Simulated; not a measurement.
Someone proposes this structure and relaxes it. TiCl2(OSiH3) (intended: SMILES [SiH3][O][Ti]([Cl])[Cl]), torsions set: Cl2-Ti1-O4-Si5 = 60 deg, Ti1-O4-Si5-H6 = 120 deg.

```xyz
8

Ti     0.8234     0.5316     1.4177
Cl     0.8110    -0.7664     3.0903
Cl     1.9231     2.3220     1.6731
O      0.2687     0.0754    -0.1321
Si    -0.7574    -0.4371    -1.2821
H     -0.8481     0.6300    -2.2938
H     -2.0519    -0.6841    -0.6344
H     -0.1688    -1.6714    -1.8388
```
Charge 0, spin multiplicity 2.

Method: PBE/def2-TZVP, unrestricted.

After 9 energy evaluations the energy has fallen by 9.36 kcal/mol and the intended bonds are there. The end point (C1): very flat minimum (lowest mode 6 cm⁻¹; its symmetry is not resolved). The Ti–O–Si unit has become essentially linear, so the two set torsions are no longer meaningfully defined.

Final geometry:
```xyz
8

Ti     0.9340     0.5112     1.5301
Cl     0.9482    -0.8347     3.2890
Cl     1.9945     2.4554     1.5251
O      0.0375     0.0130     0.0658
Si    -0.7985    -0.4380    -1.3072
H     -0.7612     0.6858    -2.2890
H     -2.2095    -0.7438    -0.9283
H     -0.1450    -1.6490    -1.8857
```

At the end point <S²> = 0.75. The multiplicity was held at 2; other spin states were not compared, and one may lie lower. Bonds are judged by distance (1.2 times the sum of covalent radii, 1.32 for bridging hydrogen, 1.5 where pieces are held stiffly; atoms across a flat four-ring of two O, N, S or halogen bridges, and doubly bridged s-block atoms, are not joined).
